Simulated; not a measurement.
Es LXIV, configuration [Kr]. All-electron calculation, non-relativistic Kohn-Sham, LB94 model potential, spin-polarised, spherical densities, point nucleus; relativity is left out, which matters for an element this heavy. Program: a radial shooting solver on a logarithmic mesh with Libxc functionals. Some entries of the table are withheld. Estimate them.

| orbital | occ. | eigenvalue (hartree) | r(max) (bohr) | <1/r> (bohr^-1) |
|---|---|---|---|---|
| 1s | 2 | (1) | 0.01014 | 98.48 |
| 2s | 2 | -898.1115 | 0.05468 | 23.47 |
| 2p | 6 | -876.0376 | 0.04227 | (2) |
| 3s | 2 | (3) | 0.1458 | 9.490 |
| 3p | 6 | -317.8000 | 0.1363 | 9.456 |
| 3d | 10 | -298.4523 | 0.1055 | 9.391 |
| 4s | 2 | -164.7071 | 0.2961 | 4.889 |
| 4p | 6 | -159.8424 | 0.2900 | 4.853 |

Answer. 
(1) 1s eigenvalue (hartree): -4448.203
(2) 2p <1/r> (bohr^-1): 23.52
(3) 3s eigenvalue (hartree): -328.3879

The run behind this took 0.17 s of wall time on one thread (processor not recorded).
